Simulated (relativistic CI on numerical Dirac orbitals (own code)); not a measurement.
**Energy levels of Lr³⁴⁺**

Computed by Dirac-Coulomb-Breit CI, KLI orbitals optimised for each configuration, model QED (radiative potential, 1s self-energy scaled to tabulated hydrogen-like ionisation energies), unscaled Slater integrals (own radial code, finite nucleus).

CI space (outside the closed core [Kr] 4d10 4f14): 5s2 5p6 5d, 5s2 5p6 5f, 5s2 5p5 5d2, 5s2 5p6 5g, 5s2 5p6 6s, 5s2 5p5 5d 5f, 5s 5p6 5d2, 5s2 5p6 6p, 5s2 5p5 5d 5g, 5s 5p6 5d 5f, 5s2 5p6 6d, 5s2 5p5 5d 6s, 5s 5p6 5d 5g, 5s2 5p6 6f, 5s2 5p5 5d 6p, 5s2 5p6 7s, 5s2 5p6 7p, 5s2 5p6 6g, 5s 5p6 5f 6s, 5p6 5d3, 5p5 5d4, 5p5 5d3 5f, 5p6 5d 5f2, 5p6 5f3, 5p5 5d2 5f2, 5p6 5f2 5g, 5p6 5f2 6s, 5p5 5d 5f3, 5s 5p6 5f2, 5s 5p5 5f3. Double excitations out of closed p, d and f shells are left out; levels of such configurations are missing from the list, as are those of other unlisted configurations, and high levels can miss mixing partners. These lack a partner that the ground configuration has and come out too high: 5s2 5p5 5d 5g, 5s2 5p5 5d 6s, 5s2 5p5 5d 6p, 5s2 5p6 6p, 5s2 5p6 6d.

The lowest level is 5s2 5p6 5d 2D_3/2, with 100 % of that term; Hund's rules for 5s2 5p6 5d give 2D with J = 3/2, in agreement.

```tsv
No.	Configuration	Term	J	E (cm⁻¹)	%	Landé g
1	5s2 5p6 5d	2D	3/2	0	100	0.796
2	5s2 5p6 5d	2D	5/2	197711	100	1.197
3	5p5 5d2(3F)	4D°	3/2	1077860	40	0.973
4	5p5 5d2(3F)	4D°	1/2	1084785	83	0.142
5	5p5 5d2(3F)	4F°	5/2	1100467	35	1.017
6	5p5 5d2(3F)	2G°	7/2	1109911	34	1.024
7	5p5 5d2(1S)	2P°	3/2	1157490	31	1.337
8	5p5 5d2(3F)	4D°	5/2	1257501	47	1.299
9	5p5 5d2(3F)	4G°	9/2	1277102	69	1.176
10	5p5 5d2(3F)	4F°	7/2	1281034	40	1.264
11	5p5 5d2(3F)	4D°	3/2	1294113	44	1.095
12	5p5 5d2(3P)	4P°	5/2	1296169	37	1.200
13	5p5 5d2(1G)	2H°	11/2	1303470	68	1.145
14	5p5 5d2(3F)	2G°	7/2	1309119	45	1.067
15	5p5 5d2(3P)	2S°	1/2	1321146	33	1.633
16	5p5 5d2(1G)	2F°	7/2	1336356	33	1.149
17	5p5 5d2(3P)	4D°	5/2	1339797	44	1.237
18	5p5 5d2(3P)	4S°	3/2	1347156	34	1.436
19	5p5 5d2(1G)	2G°	9/2	1353247	63	1.107
20	5p5 5d2(1G)	2F°	5/2	1402164	67	0.871
21	5p5 5d2(3F)	2D°	3/2	1435491	43	0.863
22	5p5 5d2(3F)	4G°	11/2	1474098	68	1.213
23	5p5 5d2(3P)	2P°	1/2	1475301	75	0.674
24	5p5 5d2(1D)	2D°	5/2	1490361	53	1.212
25	5p5 5d2(1D)	2F°	7/2	1495009	46	1.224
26	5p5 5d2(3F)	4F°	9/2	1504261	47	1.195
27	5p5 5d2(1D)	2P°	1/2	1529480	57	1.118
28	5p5 5d2(3F)	2F°	7/2	1564737	41	1.179
29	5p5 5d2(1S)	2P°	3/2	1586869	59	1.279
30	5p5 5d2(3F)	2D°	5/2	1654007	41	1.066
```

Energies count from the lowest computed level; ° marks odd parity. Percentages are summed over parent terms; the parents shown are those of the largest component, closed shells are left out there.

The mean weight of the leading LS term, summed over parents, in these 30 levels is 52 %, and that of the leading jj configuration (from the same eigenvectors) 94 %, so jj coupling describes them better and the LS labels are nominal.

At this charge energies of transitions that change n are usually good to better than 1 %, and those within a shell (Δn = 0) to a few per cent.

LS names give the leading component of a level, which can be under half, so a name can repeat, a term be missing and a line seem to break the LS rules.

The run behind this needed 12 s (wall time) on one thread of Arm Neoverse V2. The host was shared, so the time is rough.
